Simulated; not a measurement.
Consider the ligand exchange at the Si–N bond: `NCN[SiH3]` + PH₃ → `[SiH3]P` + `NCN`.

Computed with an electronic-structure code on PBE0-D4/def2-TZVP structures; ΔE is electronic, products minus reactants. CBS: MP2 limit from def2 TZ/QZ plus the TZ coupled-cluster correction, frozen cores. This one scheme is used for every species. Functionals use def2-TZVPP. B3LYP here is the variant with VWN-RPA as its local correlation; programs differ in this. One conformer a species, not always the lowest.

| level | ΔE (kcal/mol) | difference from CCSD(T)/CBS |
| --- | --- | --- |
| PBE-D4 | 2.9 | -3.1 |
| r2SCAN-D4 | 5.0 | -1.0 |
| PBE0-D4 | 3.8 | -2.2 |
| B3LYP-D4 | 6.5 | 0.5 |
| ωB97X-V | 6.1 | 0.1 |
| ωB97M-V | 6.6 | 0.6 |
| B2PLYP | 6.6 | 0.6 |
| PBE | 2.6 | -3.4 |
| r2SCAN | 4.8 | -1.2 |
| PBE0 | 3.5 | -2.5 |
| B3LYP | 6.1 | 0.1 |
| HF/def2-TZVPP | 8.8 | 2.8 |
| MP2/def2-TZVPP | 7.1 | 1.1 |
| SCS-MP2/def2-TZVPP | 7.8 | 1.8 |
| CCSD/def2-TZVPP | 6.9 | 0.9 |
| CCSD(T)/def2-TZVPP | 6.4 | 0.4 |
| HF/def2-QZVPP | 9.1 | 3.1 |
| MP2/def2-QZVPP | 7.0 | 1.0 |
| SCS-MP2/def2-QZVPP | 7.6 | 1.6 |
| HF/CBS(def2) | 9.1 | 3.1 |
| MP2/CBS(def2) | 6.7 | 0.7 |
| CCSD/CBS(def2) | 6.5 | 0.5 |
| CCSD(T)/CBS | 6.0 | 0 |

Largest T1 diagnostic among the species: 0.013.

From PBE to PBE0 (25 % exact exchange), in def2-TZVPP and without D4, ΔE moves by +0.9 kcal/mol. In def2-TZVPP, CCSD(T) changes the Hartree–Fock value by −2.4 kcal/mol (the triples alone add −0.5 kcal/mol) and MP2 changes it by −1.7 kcal/mol.

CCSD(T)/CBS has its own doubt, a few kJ/mol and more with outer-core shells, so smaller differences from it don't rank the levels.

Wall-clock times of runs on species here (4 to 12 atoms): PBE0-D4/def2-TZVPP single point (4 runs), 0.65 to 2.4 s each on 2 to 4 threads; PBE0-D4/def2-TZVP vibrational analysis (3 runs), 8.5 to 87 s each on 2 threads. They ran on Arm Neoverse V1 or Arm Neoverse V2 (where recorded). Some hosts were shared with other jobs. The program was a development build.
